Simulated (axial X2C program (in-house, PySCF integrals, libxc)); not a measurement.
**Low determinants of LrB at the PBE0 level, with spin–orbit coupling**

Calculated with an in-house relativistic program for diatomic molecules. Two-component (2c) means X2C with spin–orbit coupling and atomic mean-field two-electron Coulomb and Gaunt terms. Basis: Lr dyall-cv3z [15s16p12d8f4g], B dyall-v3z [7s6p2d1f] (cores contracted in-house); Gaussian nuclei, density fitting, unrestricted open shells. Masses: Lr 262.110 u, B 11.009 u.

Search at 2.346 Å (vertical energies from the lowest determinant):

```tsv
ΔE (eV)	state	electrons beyond evenly filled partner blocks	electrons in ±ω = 1/2, 3/2, 5/2, 7/2
0.00	Ω = 1	ω = -1/2, ω = 3/2	59 31 14 4
0.43	Ω = 2	ω = 1/2, ω = 3/2	59 31 14 4
0.43	Ω = 0	none	60 30 14 4
0.57	Ω = 1	2 × ω = 1/2	60 30 14 4
0.92	Ω = 0	none	58 32 14 4
1.64	Ω = 0	3 × ω = 1/2, ω = -3/2	59 31 14 4
2.01	Ω = 1	2 × ω = 1/2	58 32 14 4
```

Lowest determinant, Ω = 1 (⟨Sz⟩ = 0.97, ⟨Lz⟩ = 0.03 at PBE0): Re = 2.343 Å, ωe = 467.1 cm⁻¹.

The determinant in row 3 of the search, Ω = 0 (closed shell), was followed along the bond at PBE0; measured from the minimum of the lowest determinant it gives:

Te = 0.421 eV (3396 cm⁻¹), Re = 2.392 Å, ωe = 410.9 cm⁻¹.

(1) Compare the bond of the determinant in row 3 with that of the lowest one.

The search compares states at one distance, so a state with another bond length can lie lower; it is not exhaustive and yields mostly the lowest determinant of each block pattern, so other components and higher states of one pattern are missing. These are energies of single determinants, not of spin-adapted states; PBE0 term energies can be off by some tenths of an eV, and the functional has no current term. Open-shell Ω = 0 determinants with evenly filled partner blocks cannot be reached by this program, so the Ω shown need not be the lowest component. The lowest determinant need not be the ground state where others lie within half an eV. A closed-shell Ω = 0 row of a π² shell mixes the 0⁺ component of the triplet with ¹Σ⁺ and matches no level; 0⁺ can lie lowest.

Results:

(1) At PBE0 its Re is 0.049 Å longer and its force constant, which goes as ωe², is 0.77 times that of the lowest determinant. T0 ≈ Te + Δωe/2 = 3396 + (-28) = 3368 cm⁻¹.

Cost: 3 timed runs behind this (inputs of 2 atoms) took 7.1 to 81 s of wall time each, on 2 threads of Intel Xeon Platinum 8375C (Ice Lake). The hosts were shared, so the times are rough.
